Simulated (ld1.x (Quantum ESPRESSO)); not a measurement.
# Pseudopotential generation for lead (Pb): TM semilocal, PBEsol, scalar-relativistic.

ld1.x (Quantum ESPRESSO) 7.5 was run on this input:

```
&input
   title='Pb', zed=82., rel=1, dft='PBESOL', iswitch=3,
   config='[Xe] 4f14 5d10 6s2 6p2',
   nld=3, rlderiv=1.50, eminld=-13.0, emaxld=5.0, deld=0.04
 /
 &inputp
   pseudotype=1, tm=.true., lloc=0,
   nlcc=.false.,
   file_pseudopw='Pb.pp', file_wfcaegen='ae.wfc', file_wfcncgen='nc.wfc'
 /
3
5P  2  1   6.00   0.00  1.35  1.35  0.0
5D  3  2  10.00   0.00  1.25  1.25  0.0
5S  1  0   2.00   0.00  0.90  0.90  0.0
 &test
   configts(1)='5s2 5p6 5d10 6s2 6p2'
 /
```

Command:

```bash
ld1.x < Pb.in > Pb.out
```

Resulting log (shortened: banner, matrices, multipoles, cross overlaps and the repeated all-electron block are left out):

```
Program LD1 v.7.5
     --------------------------- All-electron run ----------------------------

     Pb
     scalar relativistic calculation

     atomic number is 82.00
     dft =PBESOL   lsd =0 sic =0 latt =0  beta=0.20 tr2=1.0E-14
     Exchange-correlation= PBESOL
                           (   1   4  10   8   0   0   0)
     mesh =1281 r(mesh) =  98.81810 a.u. xmin = -7.00 dx = 0.01250
     1 Ry =  13.60569312 eV, c = 137.03599908

     n l     nl                  e(Ry)          e(Ha)          e(eV)
     1 0     1S 1( 2.00)     -6475.8398     -3237.9199    -88108.2894
     2 0     2S 1( 2.00)     -1158.2906      -579.1453    -15759.3463
     2 1     2P 1( 6.00)      -993.4785      -496.7393    -13516.9642
     3 0     3S 1( 2.00)      -278.0358      -139.0179     -3782.8705
     3 1     3P 1( 6.00)      -230.7929      -115.3964     -3140.0971
     4 0     4S 1( 2.00)       -62.9210       -31.4605      -856.0843
     4 1     4P 1( 6.00)       -47.4412       -23.7206      -645.4706
     3 2     3D 1(10.00)      -182.6366       -91.3183     -2484.8977
     5 0     5S 1( 2.00)       -10.5977        -5.2989      -144.1891
     5 1     5P 1( 6.00)        -6.3071        -3.1535       -85.8118
     4 2     4D 1(10.00)       -29.5398       -14.7699      -401.9099
     4 3     4F 1(14.00)        -9.7707        -4.8854      -132.9376
     5 2     5D 1(10.00)        -1.5553        -0.7777       -21.1611
     6 0     6S 1( 2.00)        -0.8890        -0.4445       -12.0953
     6 1     6P 1( 2.00)        -0.2584        -0.1292        -3.5161

     final scf error:  4.7E-15 reached in  25 iterations

     Etot =  -41752.642117 Ry,  -20876.321058 Ha, -568073.635715 eV

     Ekin =   47205.166337 Ry,   23602.583169 Ha,  642259.007003 eV
     Encl = -104274.700598 Ry,  -52137.350299 Ha,-1418729.576833 eV
     Eh   =   16078.524406 Ry,    8039.262203 Ha,  218759.468933 eV
     Exc  =    -761.632261 Ry,    -380.816131 Ha,  -10362.534819 eV

     normalization and overlap integrals

     s(1S/1S) =  1.000000  <r> =   0.0160  <r2> =    0.0004  r(max) =   0.0099
     s(2S/2S) =  1.000000  <r> =   0.0676  <r2> =    0.0054  r(max) =   0.0575
     s(2P/2P) =  1.000000  <r> =   0.0614  <r2> =    0.0046  r(max) =   0.0476
     s(3S/3S) =  1.000000  <r> =   0.1746  <r2> =    0.0349  r(max) =   0.1622
     s(3P/3P) =  1.000000  <r> =   0.1765  <r2> =    0.0361  r(max) =   0.1622
     s(4S/4S) =  1.000000  <r> =   0.3843  <r2> =    0.1666  r(max) =   0.3609
     s(4P/4P) =  1.000000  <r> =   0.4101  <r2> =    0.1911  r(max) =   0.3842
     s(3D/3D) =  1.000000  <r> =   0.1600  <r2> =    0.0299  r(max) =   0.1311
     s(5S/5S) =  1.000000  <r> =   0.8531  <r2> =    0.8155  r(max) =   0.7932
     s(5P/5P) =  1.000000  <r> =   0.9769  <r2> =    1.0767  r(max) =   0.8766
     s(4D/4D) =  1.000000  <r> =   0.4311  <r2> =    0.2145  r(max) =   0.3890
     s(4F/4F) =  1.000000  <r> =   0.4539  <r2> =    0.2467  r(max) =   0.3476
     s(5D/5D) =  1.000000  <r> =   1.3058  <r2> =    1.9891  r(max) =   1.0707
     s(6S/6S) =  1.000000  <r> =   2.3081  <r2> =    6.0559  r(max) =   1.9509
     s(6P/6P) =  1.000000  <r> =   3.3518  <r2> =   13.1304  r(max) =   2.6334

     ------------------------ End of All-electron run ------------------------

     --------------------- Generating NC pseudopotential ---------------------

      Generating local pot.: lloc=0, matching radius rcloc =   0.9000

      Wfc   5P  rcut= 1.341  Using Troullier-Martins method

      Wfc   5D  rcut= 1.244  Using Troullier-Martins method

     ------------------- End of pseudopotential generation -------------------

     Computing logarithmic derivative in   1.49115
     Message from routine run_pseudo:
     Warning: convergence not achieved
     Computing logarithmic derivative in   1.49115
     Computing the partial wave expansion
       no projector for channel:   0
     R is outside the sphere for l=    1 j= 0.00
     R is outside the sphere for l=    2 j= 0.00

     ---------------------- Testing the pseudopotential ----------------------

     Pb
     scalar relativistic calculation

     atomic number is 82.00   valence charge is 22.00
     dft =PBESOL   lsd =0 sic =0 latt =0  beta=0.20 tr2=1.0E-14
     mesh =1281 r(mesh) =  98.81810 xmin = -7.00 dx = 0.01250

     n l     nl             e AE (Ry)        e PS (Ry)    De AE-PS (Ry)
     1 0     5S   1( 2.00)      -10.59771      -10.59800        0.00029
     2 1     5P   1( 6.00)       -6.30705       -6.30708        0.00002
     3 2     5D   1(10.00)       -1.55531       -1.55532        0.00001
     2 0     6S   1( 2.00)       -0.88899       -0.90819        0.01921  !
     3 1     6P   1( 2.00)       -0.25843       -0.27584        0.01741  !

     eps = 5.5E-11  iter =201

     Etot =  -41752.642117 Ry,  -20876.321058 Ha, -568073.635715 eV
     Etotps =  -388.023048 Ry,    -194.011524 Ha,   -5279.322516 eV

     Ekin =     125.983923 Ry,      62.991962 Ha,    1714.098599 eV
     Encl =    -807.096521 Ry,    -403.548261 Ha,  -10981.107589 eV
     Ehrt =     320.806026 Ry,     160.403013 Ha,    4364.788336 eV
     Ecxc =     -31.407693 Ry,     -15.703846 Ha,    -427.323428 eV
     Epseu=       3.691217 Ry,       1.845608 Ha,      50.221565 eV

     ---------------------- End of pseudopotential test ----------------------
```

Generation and configuration tests took about 4.3 s on one core of a shared server CPU.

Transferability test of the new file with ld1.x, input:

```
&input
   title='Pb', zed=82., rel=1, dft='PBESOL', iswitch=2,
   config='[Xe] 4f14 5d10 6s2 6p2'
 /
 &test
   file_pseudo='Pb.pp', nconf=8,
   configts(1)='5s2 5p6 5d10 6s2 6p2',
   configts(2)='5s2 5p6 5d10 6s2 6p1',
   configts(3)='5s2 5p6 5d10 6s2 6p0',
   configts(4)='5s2 5p6 5d10 6s1 6p0',
   configts(5)='5s2 5p6 5d10 6s0 6p0',
   configts(6)='5s2 5p5 5d10 6s2 6p2',
   configts(7)='5s2 5p6 5d9 6s2 6p2',
   configts(8)='5s2 5p6 5d10 6s1 6p2'
 /
```

```bash
ld1.x < Pb.test.in > Pb.test.out
```

Pseudopotential blocks of its output, shortened (energy terms left out; the distinct warnings before each block abridged to one line each):

```
     Warning: convergence not achieved
     ---------------------- Testing the pseudopotential ----------------------

     n l     nl             e AE (Ry)        e PS (Ry)    De AE-PS (Ry)
     1 0     5S   1( 2.00)      -10.59771      -10.59800        0.00029
     2 1     5P   1( 6.00)       -6.30705       -6.30708        0.00002
     3 2     5D   1(10.00)       -1.55531       -1.55532        0.00001
     2 0     6S   1( 2.00)       -0.88899       -0.90819        0.01921  !
     3 1     6P   1( 2.00)       -0.25843       -0.27584        0.01741  !

     eps = 2.8E-11  iter =201

     Etot =  -41752.642117 Ry,  -20876.321058 Ha, -568073.635715 eV
     Etotps =  -388.023048 Ry,    -194.011524 Ha,   -5279.322516 eV

     ---------------------- End of pseudopotential test ----------------------

          Warning: convergence not achieved
     ---------------------- Testing the pseudopotential ----------------------

     n l     nl             e AE (Ry)        e PS (Ry)    De AE-PS (Ry)
     1 0     5S   1( 2.00)      -11.16569      -11.18297        0.01729  !
     2 1     5P   1( 6.00)       -6.87529       -6.89195        0.01665  !
     3 2     5D   1(10.00)       -2.12137       -2.13682        0.01546  !
     2 0     6S   1( 2.00)       -1.41923       -1.45132        0.03209  !
     3 1     6P   1( 1.00)       -0.72590       -0.75753        0.03164  !

     eps = 6.7E-11  iter =201

     Etot =  -41752.157179 Ry,  -20876.078590 Ha, -568067.037801 eV
     Etotps =  -387.513424 Ry,    -193.756712 Ha,   -5272.388732 eV
     dEtot_ae =       0.484938 Ry
     dEtot_ps =       0.509624 Ry,   Delta E=      -0.024686 Ry

     ---------------------- End of pseudopotential test ----------------------

          Warning: convergence not achieved
     ---------------------- Testing the pseudopotential ----------------------

     n l     nl             e AE (Ry)        e PS (Ry)    De AE-PS (Ry)
     1 0     5S   1( 2.00)      -11.83376      -11.87024        0.03648  !
     2 1     5P   1( 6.00)       -7.54340       -7.57847        0.03507  !
     3 2     5D   1(10.00)       -2.78377       -2.81539        0.03162  !
     2 0     6S   1( 2.00)       -2.02284       -2.06815        0.04531  !
     3 1     6P   1( 0.00)       -1.26054       -1.30801        0.04746  !

     eps = 1.3E-10  iter =201

     Etot =  -41751.168859 Ry,  -20875.584430 Ha, -568053.591022 eV
     Etotps =  -386.485285 Ry,    -193.242642 Ha,   -5258.400180 eV
     dEtot_ae =       1.473258 Ry
     dEtot_ps =       1.537763 Ry,   Delta E=      -0.064506 Ry

     ---------------------- End of pseudopotential test ----------------------

          ---------------------- Testing the pseudopotential ----------------------

     n l     nl             e AE (Ry)        e PS (Ry)    De AE-PS (Ry)
     1 0     5S   1( 2.00)      -12.70777      -12.75546        0.04769  !
     2 1     5P   1( 6.00)       -8.41560       -8.46105        0.04545  !
     3 2     5D   1(10.00)       -3.63577       -3.67580        0.04003  !
     2 0     6S   1( 1.00)       -2.75912       -2.81355        0.05444  !
     3 1     6P   1( 0.00)       -1.91227       -1.97436        0.06210  !

     eps = 9.7E-15  iter = 68

     Etot =  -41748.781689 Ry,  -20874.390844 Ha, -568021.111917 eV
     Etotps =  -384.047409 Ry,    -192.023705 Ha,   -5225.231193 eV
     dEtot_ae =       3.860428 Ry
     dEtot_ps =       3.975639 Ry,   Delta E=      -0.115211 Ry

     ---------------------- End of pseudopotential test ----------------------

          Warning: convergence not achieved
     ---------------------- Testing the pseudopotential ----------------------

     n l     nl             e AE (Ry)        e PS (Ry)    De AE-PS (Ry)
     1 0     5S   1( 2.00)      -13.63523      -13.69525        0.06002  !
     2 1     5P   1( 6.00)       -9.33965       -9.39640        0.05675  !
     3 2     5D   1(10.00)       -4.53404       -4.58304        0.04900  !
     2 0     6S   1( 0.00)       -3.52723       -3.59168        0.06445  !
     3 1     6P   1( 0.00)       -2.59903       -2.67764        0.07862  !

     eps = 5.4E-11  iter =201

     Etot =  -41745.642057 Ry,  -20872.821029 Ha, -567978.395052 eV
     Etotps =  -380.847284 Ry,    -190.423642 Ha,   -5181.691270 eV
     dEtot_ae =       7.000060 Ry
     dEtot_ps =       7.175764 Ry,   Delta E=      -0.175705 Ry

     ---------------------- End of pseudopotential test ----------------------

          Warning: convergence not achieved
     ---------------------- Testing the pseudopotential ----------------------

     n l     nl             e AE (Ry)        e PS (Ry)    De AE-PS (Ry)
     1 0     5S   1( 2.00)      -11.73102      -11.72806       -0.00296
     2 1     5P   1( 5.00)       -7.39544       -7.39406       -0.00138
     3 2     5D   1(10.00)       -2.53375       -2.53037       -0.00338
     2 0     6S   1( 2.00)       -1.60405       -1.63103        0.02698  !
     3 1     6P   1( 2.00)       -0.83854       -0.87271        0.03417  !

     eps = 2.6E-12  iter =201

     Etot =  -41745.811573 Ry,  -20872.905786 Ha, -567980.701429 eV
     Etotps =  -381.184985 Ry,    -190.592493 Ha,   -5186.285933 eV
     dEtot_ae =       6.830544 Ry
     dEtot_ps =       6.838063 Ry,   Delta E=      -0.007519 Ry

     ---------------------- End of pseudopotential test ----------------------

          ---------------------- Testing the pseudopotential ----------------------

     n l     nl             e AE (Ry)        e PS (Ry)    De AE-PS (Ry)
     1 0     5S   1( 2.00)      -11.59679      -11.59136       -0.00542  !
     2 1     5P   1( 6.00)       -7.28379       -7.28039       -0.00340
     3 2     5D   1( 9.00)       -2.46242       -2.46198       -0.00045
     2 0     6S   1( 2.00)       -1.59052       -1.61707        0.02655  !
     3 1     6P   1( 2.00)       -0.83435       -0.86684        0.03249  !

     eps = 7.5E-15  iter =189

     Etot =  -41750.645999 Ry,  -20875.323000 Ha, -568046.477151 eV
     Etotps =  -386.026140 Ry,    -193.013070 Ha,   -5252.153204 eV
     dEtot_ae =       1.996118 Ry
     dEtot_ps =       1.996908 Ry,   Delta E=      -0.000790 Ry

     ---------------------- End of pseudopotential test ----------------------

          Warning: convergence not achieved
     ---------------------- Testing the pseudopotential ----------------------

     n l     nl             e AE (Ry)        e PS (Ry)    De AE-PS (Ry)
     1 0     5S   1( 2.00)      -11.30264      -11.31099        0.00835  !
     2 1     5P   1( 6.00)       -7.01150       -7.01945        0.00795  !
     3 2     5D   1(10.00)       -2.24812       -2.25574        0.00763  !
     2 0     6S   1( 1.00)       -1.50430       -1.53218        0.02789  !
     3 1     6P   1( 2.00)       -0.78957       -0.81936        0.02979  !

     eps = 1.3E-10  iter =201

     Etot =  -41751.453185 Ry,  -20875.726592 Ha, -568057.459470 eV
     Etotps =  -386.810017 Ry,    -193.405008 Ha,   -5262.818383 eV
     dEtot_ae =       1.188932 Ry
     dEtot_ps =       1.213031 Ry,   Delta E=      -0.024099 Ry

     ---------------------- End of pseudopotential test ----------------------
```
